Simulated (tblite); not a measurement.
Species: C2H3ClNSi (doublet state).
Numbering: `[N:1]#[C:2][SiH:3][CH2:4][Cl:5]` (hydrogens: H6 on Si3; H7, H8 on C4)

Geometry (GFN2-xTB, Å), atoms numbered from 1 in this order:
```
atom  x, y, z in Å
N1     3.0710   -0.5474   -0.0376
C2     2.0239   -0.0663   -0.0887
Si3    0.3911    0.7174   -0.3665
C4    -1.0406   -0.4598    0.0709
Cl5   -2.5806    0.3593   -0.3548
H6     0.2482    2.0866    0.0890
H7    -1.0156   -1.4014   -0.4739
H8    -1.0885   -0.6791    1.1372
```

Computed with GFN2-xTB (tblite): harmonic, unscaled wavenumbers at the GFN2-xTB geometry, gas phase. Against measured fundamentals such values can be off by several per cent, at times by over 20. Modes of hydrogen on silicon can be 10 to 20 % off. One conformer, not necessarily the lowest. Open shells enter through the occupations alone, without spin polarisation, and single modes of such species can be off by tens of per cent.

Harmonic wavenumbers (cm⁻¹): 32.6, 82.9, 178.1, 271.8, 322.4, 360.5, 566.7, 652.0, 697.7, 741.3, 772.4, 1073.2, 1174.1, 1422.6, 2236.7, 2381.1, 2960.6, 2990.5.

A = 16806, B = 1165, C = 1102 MHz; mass 103.972 u (most abundant isotopes); point group C1, symmetry number 1; spin multiplicity 2.

Question: What is the zero-point energy?

Answer: ½Σν̃ = 9459 cm⁻¹ = 113.15 kJ/mol.

Question: Entropy at 200 K, 1 bar (ideal gas, RRHO, classical rotation)?

Answer: Translation 158.48, rotation 108.41, vibration 51.24, spin (R ln 2) 5.76: S = 323.9 J/(mol K).

Question: And Cp and H(200 K) − H(0)?

Answer: Cp = 81.34 J/(mol K), of which vibrations give 48.08 (their classical limit is 18 R = 149.7); H(200 K) − H(0) = 11.80 kJ/mol without the zero-point energy, 5.15 from vibrations.

Question: Which modes carry the vibrational entropy at 200 K?

Answer: 32.6 cm⁻¹: 20.39; 82.9 cm⁻¹: 12.73; 178.1 cm⁻¹: 6.80; 271.8 cm⁻¹: 3.95; 322.4 cm⁻¹: 2.96; 360.5 cm⁻¹: 2.39 J/(mol K); the other 12 give 2.02 together.

Question: What must be added to the electronic energy to get the Gibbs energy at 200 K and 1 bar?

Answer: ZPE + [H(200 K) − H(0)] − T·S = 113.15 + 11.80 − 64.78 = 60.17 kJ/mol.

Question: How do the functions run with temperature in this model?

Answer: 
```csv
T (K),S (J/(mol K)),Cp (J/(mol K)),H − H(0) (kJ/mol),G − H(0) (kJ/mol),ln q(vib)
100,275.7,59.7,4.72,-22.85,1.46
300,360.4,99.1,20.86,-87.26,4.57
500,417.0,122.6,43.24,-165.28,7.30
800,479.5,142.9,83.33,-300.25,10.80
1000,512.4,151.8,112.85,-399.53,12.82
```

q(vib) and H(0) count from the zero-point level.

Question: Blend soft modes into free rotors: weight 1/[1 + (100 cm⁻¹/ν̃)⁴] for the oscillator and the rest for a rotor with moment μB/(μ + B), μ = h/(8π²ν), B = 10⁻⁴⁴ kg m². What vibrational entropy results?

Answer: 44.90 J/(mol K) in place of 51.24, which changes −T·S at 200 K by +1.27 kJ/mol.

Hindered rotation and anharmonicity are outside this model. Other conformers, if any are populated, would add a mixing term that is left out. The structure is chiral; the term R ln 2 for an equal mix with its mirror image is left out.

Timing: the GFN2-xTB harmonic vibrations run behind this (8 atoms in its input) took 0.53 s of wall time on one thread of Intel Xeon at 2.5 GHz. The host was shared with other jobs.
